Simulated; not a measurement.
Reactions of `O[SiH2][SeH]`.

Isolated molecules relaxed with PBE0-D4/def2-TZVP; ΔE leaves out vibrations. CCSD(T)/CBS adds triple-zeta CCSD(T) − MP2 to the extrapolated MP2 energy (def2 sets, frozen cores). This one scheme is used for every species. DFT in def2-TZVPP. For Ge, Se outer-core shells are correlated without core-valence functions, which leaves a few kJ/mol of doubt a bond. Scalar relativity is left out up to krypton. One conformer a species, not always the lowest.

```json
{"reaction": "`O[SiH2][SeH]` + `CC([SiH3])=C=N` → `CC([SeH])=C=N` + `O[SiH2][SiH3]`", "B2PLYP (kJ/mol)": "132", "PBE-D4 (kJ/mol)": "118", "CCSD(T)/CBS(def2) (kJ/mol)": "135"}
{"reaction": "`O[SiH2][SeH]` + `N[SiH3]` → `N[SiH2][SiH2][SeH]` + H₂O", "B2PLYP (kJ/mol)": "101", "PBE-D4 (kJ/mol)": "70", "CCSD(T)/CBS(def2) (kJ/mol)": "88"}
{"reaction": "`O[SiH2][SeH]` + `CO[SiH2]S` → `CO[SiH2]S[SiH2]O` + H₂Se", "B2PLYP (kJ/mol)": "-16", "PBE-D4 (kJ/mol)": "-23", "CCSD(T)/CBS(def2) (kJ/mol)": "-20"}
{"reaction": "`O[SiH2][SeH]` + `CC(=N)O` → `CC(=N)O[SiH2]O` + H₂Se", "B2PLYP (kJ/mol)": "-47", "PBE-D4 (kJ/mol)": "-32", "CCSD(T)/CBS(def2) (kJ/mol)": "-45"}
{"reaction": "`O[SiH2][SeH]` + `N[SiH3]` → `[SiH3]N[SiH2][SeH]` + H₂O", "B2PLYP (kJ/mol)": "35", "PBE-D4 (kJ/mol)": "26", "CCSD(T)/CBS(def2) (kJ/mol)": "24"}
{"reaction": "`O[SiH2][SeH]` + `[OH][GeH2][C]#C[SiH](O)F` → `O[SiH2]C#[C][GeH2][OH]` + `O[SiH](F)[SeH]`", "B2PLYP (kJ/mol)": "2", "PBE-D4 (kJ/mol)": "1", "CCSD(T)/CBS(def2) (kJ/mol)": "2"}
{"reaction": "`O[SiH2][SeH]` + `[OH][AlH2]` → `[OH][AlH][SiH2][SeH]` + H₂O", "B2PLYP (kJ/mol)": "93", "PBE-D4 (kJ/mol)": "64", "CCSD(T)/CBS(def2) (kJ/mol)": "82"}
{"reaction": "`O[SiH2][SeH]` + `[CH3][AlH][OH]` → `[CH3][Al]([OH])[SeH]` + silanol", "B2PLYP (kJ/mol)": "-56", "PBE-D4 (kJ/mol)": "-50", "CCSD(T)/CBS(def2) (kJ/mol)": "-56"}
{"reaction": "`O[SiH2][SeH]` + `[OH][Al]([OH])[SiH3]` → `O[SiH2][Al]([OH])[OH]` + `[SiH3][SeH]`", "B2PLYP (kJ/mol)": "23", "PBE-D4 (kJ/mol)": "23", "CCSD(T)/CBS(def2) (kJ/mol)": "24"}
{"reaction": "`O[SiH2][SeH]` + `N[Si](O)(F)F` → `O[SiH2]N[Si](O)(F)F` + H₂Se", "B2PLYP (kJ/mol)": "-6", "PBE-D4 (kJ/mol)": "1", "CCSD(T)/CBS(def2) (kJ/mol)": "-6"}
```

Largest T1 diagnostic: 0.014, for `CC([SiH3])=C=N`.

Wall times of runs on species here (3 to 14 atoms): PBE-D4/def2-TZVPP single point (26 runs), 0.25 to 3.5 s each on 2 to 4 threads, plus one NVIDIA H100 GPU for 5 of the runs; PBE0-D4/def2-TZVPP single point (26 runs), 0.2 to 4.5 s each on 2 to 4 threads, plus one NVIDIA H100 GPU for 5 of the runs; PBE0-D4/def2-TZVP relaxation (26 runs), 0.8 s to 1.9 min each on 2 to 4 threads, plus one NVIDIA H100 GPU for 6 of the runs; PBE0-D4/def2-TZVP vibrational analysis (17 runs), 0.8 s to 2.3 min each on 2 to 4 threads, plus one NVIDIA H100 GPU for one of the runs. They ran on various AMD EPYC, Arm Neoverse and Intel Xeon processors (where recorded). Some hosts and some GPUs were shared with other jobs. The program was a development build.
